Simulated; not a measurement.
Results of a calculation; reference values are marked as such.
All-electron atom: Np LXIX in [Ar] 3d7.

Code: a radial shooting solver on a logarithmic mesh with Libxc functionals. Model: scalar-relativistic Kohn-Sham, exchange-only LDA, spin-polarised, spherical densities, point nucleus; open shells are filled with parallel spins first (spin-orbit coupling, left out, can overturn this in heavy ions).

Energy parts (eV):
| part | energy |
|---|---|
| total | -655345.35 |
| kinetic | 795115.97 |
| electron-nucleus | -1527644.38 |
| Hartree | 84738.97 |
| exchange | -7555.91 |

Orbitals (lengths in bohr, moments of r in powers of bohr; r(max) is where P^2 peaks):
1s up: occ. 1; eigenvalue (eV) -124034.7; <1/r> 125.5; r(max) 0.007959
1s down: occ. 1; eigenvalue (eV) -124034.1; <1/r> 125.5; r(max) 0.007959
2s up: occ. 1; eigenvalue (eV) -27158.30; <1/r> 29.66; r(max) 0.04740
2s down: occ. 1; eigenvalue (eV) -27140.76; <1/r> 29.67; r(max) 0.04739
2p up: occ. 3; eigenvalue (eV) -23304.07; <1/r> 24.57; r(max) 0.04062
2p down: occ. 3; eigenvalue (eV) -23288.68; <1/r> 24.59; r(max) 0.04060
3s up: occ. 1; eigenvalue (eV) -10075.21; <1/r> 11.30; r(max) 0.1321
3s down: occ. 1; eigenvalue (eV) -10053.75; <1/r> 11.29; r(max) 0.1321
3p up: occ. 3; eigenvalue (eV) -8986.536; <1/r> 9.882; r(max) 0.1342
3p down: occ. 3; eigenvalue (eV) -8965.800; <1/r> 9.869; r(max) 0.1343
3d up: occ. 5; eigenvalue (eV) -8149.070; <1/r> 9.161; r(max) 0.1086
3d down: occ. 2; eigenvalue (eV) -8123.803; <1/r> 9.152; r(max) 0.1086
4s up: occ. 0; eigenvalue (eV) -5129.580; <1/r> 5.705; r(max) 0.2722
4s down: occ. 0; eigenvalue (eV) -5121.426; <1/r> 5.697; r(max) 0.2725
4p up: occ. 0; eigenvalue (eV) -4707.019; <1/r> 5.159; r(max) 0.2836
4p down: occ. 0; eigenvalue (eV) -4699.351; <1/r> 5.151; r(max) 0.2840

The highest occupied level is 3d down at -8123.8 eV. Spin moment in Bohr magnetons: 3. Summed over all electrons, <r^2> = 0.3536 bohr^2, which gives a Langevin (diamagnetic) susceptibility term of -0.28 x 10^-6 cm^3/mol. The density falls to 0.001 e/bohr^3 at r = 0.49 bohr. For comparison, the ionisation energy in NIST's Atomic Spectra Database is 8130 eV (theoretical). In exact Kohn-Sham theory the highest level is minus the ionisation energy; the functional's error, spin-orbit coupling or QED terms that a run lacks, the filling of open shells and the uncertainty of a tabulated value can all part the two.

The calculation behind this needed 0.16 s (wall time) on one thread (processor not recorded).
